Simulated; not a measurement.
Values are calculated unless marked as measured or tabulated.
Trend from O2+ to Po2+: ionisation energy by Delta-SCF between NIST ground configurations, and size. Code: a radial shooting solver on a logarithmic mesh with Libxc functionals. Model: Dirac Kohn-Sham, PBE, spin-unpolarised, spherical densities, point nucleus; open shells fill j = l - 1/2 first.

species      configuration  configuration of the ion  IE (eV)  NIST (eV)       kind   -e(HOMO) (eV)  r at 0.001 e/bohr^3 (bohr)
O2+           [He] 2s2 2p2              [He] 2s2 2p1   53.897     54.936  semi-emp.  43.263 (2p1/2)                        2.58
S2+           [Ne] 3s2 3p2              [Ne] 3s2 3p1   34.107      34.86  semi-emp.  28.032 (3p1/2)                        3.39
Se2+     [Ar] 3d10 4s2 4p2         [Ar] 3d10 4s2 4p1   31.166      31.70       exp.  25.708 (4p1/2)                        3.57
Te2+     [Kr] 4d10 5s2 5p2         [Kr] 4d10 5s2 5p1   27.537      27.84       exp.  22.837 (5p1/2)                        3.90
Po2+              [Hg] 6p2                  [Hg] 6p1   27.574         27  semi-emp.  22.899 (6p1/2)                        3.91

Reference values: NIST Atomic Spectra Database (exp. = measured, semi-emp. = semi-empirical, theory = theoretical value adopted there). Spin polarisation and multiplet splitting are left out, so open shells lie too high by an amount that depends on their filling.

Beside tabulated values, note that spin-unpolarised runs miss the spin-polarisation part of the exchange energy of open shells.

Timing: 10 timed runs behind this needed 0.03 to 0.15 s of wall time each (median 0.08 s), on one thread (processor not recorded).
